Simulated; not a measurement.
Program: an electronic-structure code.

Input:

```yaml
crystal:
  periodic: [false, false, false]
  atoms:
    - { symbol: Si, position_ang: [-1.136913, 1.122779, -0.434676] }
    - { symbol: S, position_ang: [-0.066207, 0.499405, 1.32763] }
    - { symbol: C, position_ang: [0.616926, -1.087551, 0.744985] }
    - { symbol: S, position_ang: [1.458097, -1.07176, -0.858338] }
    - { symbol: H, position_ang: [-1.898277, -0.029351, -1.003255] }
    - { symbol: H, position_ang: [-2.077244, 2.162594, 0.07676] }
    - { symbol: H, position_ang: [-0.271236, 1.727836, -1.486295] }
    - { symbol: H, position_ang: [1.291752, -1.434486, 1.540387] }
    - { symbol: H, position_ang: [-0.188485, -1.829882, 0.638146] }
    - { symbol: H, position_ang: [2.354687, -0.110785, -0.542442] }
basis:
  gaussian: { orbitals: def2-SVP }
hamiltonian:
  xc: pbe0
  dispersion: d4
neb:
  order_check: false
  images: 0
  f_tol: 0.05
  max_iterations: 8
  climbing: true
  final_atoms:
    - { symbol: Si, position_ang: [-1.21229546, 1.17198698, -0.39265819] }
    - { symbol: S, position_ang: [-0.22739876, 0.54807216, 1.42192062] }
    - { symbol: C, position_ang: [0.71884529, -0.87097327, 0.79502579] }
    - { symbol: S, position_ang: [1.88635009, -0.35674872, -0.504758] }
    - { symbol: H, position_ang: [-1.6888301, -0.03638398, -1.131143] }
    - { symbol: H, position_ang: [-2.37299686, 1.9804434, 0.08180959] }
    - { symbol: H, position_ang: [-0.36699223, 2.01143672, -1.28719945] }
    - { symbol: H, position_ang: [1.25222381, -1.27857745, 1.66581613] }
    - { symbol: H, position_ang: [0.03521397, -1.63888919, 0.40519809] }
    - { symbol: H, position_ang: [2.05898026, -1.58156765, -1.05110959] }
  initial_path:
    images:
      - { positions_ang: [[-1.136913, 1.122779, -0.434676], [-0.066207, 0.499405, 1.32763], [0.616926, -1.087551, 0.744985], [1.458097, -1.07176, -0.858338], [-1.898277, -0.029351, -1.003255], [-2.077244, 2.162594, 0.07676], [-0.271236, 1.727836, -1.486295], [1.291752, -1.434486, 1.540387], [-0.188485, -1.829882, 0.638146], [2.354687, -0.110785, -0.542442]] }
      - { positions_ang: [[-1.398803, 1.1221661, -0.35159401], [0.02279245, 0.64289756, 1.10233488], [0.65565417, -0.91978425, 0.48408467], [2.07793692, -0.63808785, -0.71004888], [-2.36555875, 0.00190833, -0.53605536], [-2.20540227, 2.36693633, 0.10856854], [-0.75715627, 1.46304614, -1.64794127], [1.15391713, -1.43575932, 1.34512133], [-0.09214007, -1.53862242, 0.11371738], [2.99185968, -1.11590162, 0.09471471]] }
      - { positions_ang: [[-1.21229546, 1.17198698, -0.39265819], [-0.22739876, 0.54807216, 1.42192062], [0.71884529, -0.87097327, 0.79502579], [1.88635009, -0.35674872, -0.504758], [-1.6888301, -0.03638398, -1.131143], [-2.37299686, 1.9804434, 0.08180959], [-0.36699223, 2.01143672, -1.28719945], [1.25222381, -1.27857745, 1.66581613], [0.03521397, -1.63888919, 0.40519809], [2.05898026, -1.58156765, -1.05110959]] }
```

Run as:

```bash
$ dft run input.yaml --threads 2 --pin off --max-ram 3072MiB --backend cpu --events-out ev --progress --plain --runs-dir out
```

Question: What does the program answer?

Answer: The input was rejected before any iteration.

```
Error: 2 input errors — fix all and re-run
  1. invalid value for `neb.images`: must be ≥ 1; got 0
  2. invalid value for `neb.initial_path`: its number of entries is 3 where neb.images is 0 — a listed band holds both endpoints and every movable image in path order, neb.images + 2 = 2 entries, and is never re-spaced: set neb.images to 1, or list 2 entries
```

Run time: the PBE0-D4/def2-SVP path search behind this (10 atoms in its input) lasted 0.02 s of wall time on 2 threads of AMD EPYC 9R45 (Zen 5). The host was shared, and the program was a development build.
